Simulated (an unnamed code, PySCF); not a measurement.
Gas-phase reaction R1 → P1 + P2, each structure at its B3LYP-D3(BJ)/def2-TZVP stationary point, reached from a drawn start (curvature not checked).
P1, CrH2O2 (SMILES [OH][Cr][OH]) (charge 0, multiplicity 5):
```xyz
5

Cr     0.000    -0.296    -0.475
O      1.734    -0.126     0.014
H      2.192    -0.560     0.739
O     -1.734     0.069    -0.106
H     -2.191     0.912    -0.173
```
R1, CrH3O3 (SMILES [OH][Cr]([OH])[OH]) (charge 0, multiplicity 4, Z-matrix in Å and degrees):
```
Cr
O 1 1.7812
H 2 0.9638 1 122.21
O 1 1.7812 2 120.74 3 98.67
H 4 0.9638 1 122.22 2 -98.48
O 1 1.7845 2 119.55 3 -77.21
H 6 0.9644 1 120.66 2 -91.94
```
P2: OH (SMILES [OH]), charge 0, multiplicity 2.

```csv
level,reaction energy (kcal/mol)
HF/def2-TZVPP,31.52
HF/def2-QZVPP,31.87
PBE-D3(BJ)/def2-TZVPP,100.02
BLYP-D3(BJ)/def2-TZVPP,97.79
r2SCAN/def2-TZVPP,91.21
r2SCAN-D3(BJ)/def2-TZVPP,91.48
r2SCAN-D4/def2-TZVPP,91.49
B3LYP/def2-TZVPP,86.98
PBE0/def2-TZVPP,85.40
BHLYP-D3(BJ)/def2-TZVPP,72.81
CAM-B3LYP/def2-TZVPP,86.46
CAM-B3LYP-D3(BJ)/def2-TZVPP,87.24
CAM-B3LYP-D4/def2-TZVPP,87.42
wB97X-V/def2-TZVPP,87.86
B2PLYP/def2-TZVPP,87.82
MP2/def2-SVP,77.71
SCS-MP2/def2-SVP,75.04
SCS-MP2/def2-TZVPP,85.22
CCSD/def2-SVP,67.87
"MP2/CBS(def2-TZVPP, def2-QZVPP) + ΔCCSD(T)/def2-TZVPP",84.93
```

P less R. No zero-point or thermal terms; open shells are unrestricted; no spin–orbit coupling. One arrangement of each flexible species, with no search for the lowest. The spin states of the d-block species are the ones drawn and need not be the lowest.

Cores are frozen in the correlated methods. CBS: X⁻³ extrapolation of the correlation energy, Hartree–Fock from the larger set.

Programs: unnamed code (Gaussian basis) for Hartree–Fock, density functionals and correlated methods; PySCF for the D3/D4 terms. All values are computed, each at the level named.

The unnamed code is a quantum-chemistry and plane-wave program.
